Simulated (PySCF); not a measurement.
Species: CH9ClSi3.
SMILES: `C[SiH2][SiH2][SiH2]Cl`

Torsions of this conformer, `[CH3:1][SiH2:2][SiH2:3][SiH2:4][Cl:5]`: C1–Si2–Si3–Si4 41°, Si2–Si3–Si4–Cl5 44°.

The closed-shell ground state was solved at several levels (PySCF, density fitting, gas phase, non-relativistic). The structure is a single PBE0-D3(BJ)/def2-SVP conformer in the gas phase; no vibrational or solvent corrections.

```
          level  basis functions  total energy (Eh)  HOMO (eV)  LUMO (eV)  gap (eV)  dipole (D)
  PBE0/pcSseg-1              158         -1371.6218      -7.95      -0.67      7.28        1.69
B3LYP/def2-SVPD              191         -1371.8927      -7.65      -0.88      6.77        1.51
```

Question: Estimate the row for HF/pcSseg-2, a basis of 334 functions; the other rows only guide the guess.

Answer: Total energy -1369.5328 Eh, HOMO -10.37 eV, LUMO 2.25 eV, gap 12.62 eV, dipole 1.77 D.

Question: Over all these levels, which gives the widest orbital gap and which the narrowest?

Answer: HF/pcSseg-2 (Hartree–Fock, all exact exchange) has the widest, 12.62 eV, and B3LYP/def2-SVPD (global hybrid, 20 % exact exchange) the narrowest, 6.77 eV. Functional and basis both differ between the two, so the spread mixes both effects. The HOMO need not be the same orbital at Hartree–Fock and at DFT levels.

Question: How far do the dipole and the HOMO energy spread over the levels?

Answer: The dipole runs from 1.51 to 1.77 D (mean 1.66 D) and the HOMO from -10.37 to -7.65 eV.

Wall time of the runs with 14 atoms in the input: PBE0/pcSseg-1 NMR shielding, 17 s; HF/pcSseg-2 NMR shielding, 39 s; TDDFT B3LYP/def2-SVPD, 2.3 min. They ran on one thread of Arm Neoverse V2. This isn't a like-for-like benchmark. The hosts were shared with other jobs.
